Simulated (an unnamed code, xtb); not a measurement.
C3H5ClO2S: 6 structures ranked

6 gas-phase structures of C3H5ClO2S, from a drawn sample of its isomers (lower ones may exist). Each was relaxed with GFN2-xTB; where two conformers were screened, the lower at r2SCAN-D4/def2-SVP is listed:

A. `CS(=O)(=O)/C=C/Cl`, a singlet
B. `C=C(C)S(=O)(=O)Cl`, a singlet
C. `C/C=C/S(=O)(=O)Cl`, a singlet
D. `C=CCS(=O)(=O)Cl`, a singlet
E. `O=S(=O)(Cl)C1CC1`, a singlet
F. `C=C(Cl)S(C)(=O)=O`, a singlet

Problem. Which do you expect lowest at r2SCAN-D4/def2-SVP, and how would the others follow?

Solution. Calculated order at r2SCAN-D4/def2-SVP: B (0.0), C (5.1), E (16.4), D (18.5), A (34.7), F (39.2) kJ/mol. Less than 1 kcal/mol parts E and D, so the order within that pair means little.

Energies above the lowest of each column, in kJ/mol; the last columns are at B3LYP/def2-SVP geometries (a dash: not run or not comparable):

```
structure  GFN2-xTB  HF/STO-3G  r2SCAN-D4/def2-SVP  B3LYP/def2-SVP  CCSD(T)/def2-SVP + ΔMP2/def2-TZVPP
        B       7.7        3.0                 0.0             0.0                                 0.0
        C      20.4        1.7                 5.1             2.3                                 3.5
        E       0.0        0.0                16.4            26.8                                25.4
        D      25.7       27.1                18.5             9.5                                 8.0
        A     111.0       87.2                34.7            33.6                                20.0
        F     106.9       94.8                39.2            41.4                                   –
```

CCSD(T)/def2-SVP + ΔMP2/def2-TZVPP puts B lowest of those it was run on, with C within 1 kcal/mol; GFN2-xTB picks E, HF/STO-3G picks E. CCSD(T)/def2-SVP + ΔMP2/def2-TZVPP orders those it was run on as B (0.0), C (3.5), D (8.0), A (20.0), E (25.4) kJ/mol. Less than 1 kcal/mol parts B and C, so the order within that pair means little. Flexible structures stand in one conformer each, not always the lowest. Frequencies (GFN2-xTB) were run for A, B, C, D, E alone. ΔMP2 is the change of the MP2 energy from the smaller to the larger basis.

Over these structures GFN2-xTB departs from r2SCAN-D4/def2-SVP by 30.5 kJ/mol on average once a common shift is removed. The r2SCAN-D4/def2-SVP energy: about 1.8 s on a shared host (unnamed code).

Hardware for the timed runs behind this: 4 threads of Arm Neoverse V1. The machines were shared, and the unnamed code was a development build.
